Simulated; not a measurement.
Values are calculated unless marked as measured or tabulated.
Exchange energies: the exact (Fock) value of the Kohn-Sham orbitals and density-functional approximations, in hartree. Species: F2+ [He] 2s2 2p3; Ar [Ar]; As3+ [Ar] 3d10 4s2; Rb [Kr] 5s1; Xe [Xe]. Code: a radial shooting solver on a logarithmic mesh with Libxc functionals. Model: non-relativistic Kohn-Sham, LDA (Slater exchange, Perdew-Wang correlation), spin-polarised, spherical densities, point nucleus. Every spin shell is full or empty, so the densities are truly spherical. Functionals are evaluated on that one density, not self-consistently.

| functional | F2+ | Ar | As3+ | Rb | Xe |
|---|---|---|---|---|---|
| exact | -9.15470 | -30.0926 | -80.4115 | -97.7368 | -178.945 |
| LDA | -8.2184 | -27.812 | -75.896 | -92.404 | -170.51 |
| B88 | -9.1402 | -30.092 | -80.596 | -97.808 | -178.97 |
| WC | -8.9423 | -29.645 | -79.720 | -96.816 | -177.44 |
| B86b | -9.1455 | -30.117 | -80.603 | -97.806 | -178.91 |
| G96 | -9.1474 | -30.124 | -80.793 | -98.069 | -179.56 |
| APBE | -9.1996 | -30.265 | -80.908 | -98.156 | -179.45 |
| TPSS | -9.1813 | -30.151 | -80.477 | -97.626 | -178.36 |
| SCAN | -9.1603 | -30.188 | -80.682 | -97.986 | -179.20 |
| r2SCAN | -9.1461 | -30.105 | -80.471 | -97.716 | -178.71 |
| MS2 | -9.1796 | -30.105 | -80.188 | -97.309 | -177.84 |
| Tao-Mo | -9.1680 | -30.036 | -80.011 | -97.080 | -177.46 |
| MVS | -9.1278 | -30.045 | -80.493 | -97.780 | -179.04 |

Timing: 5 timed runs behind this took 0.14 to 0.32 s of wall time each (median 0.25 s), on one thread (processor not recorded).
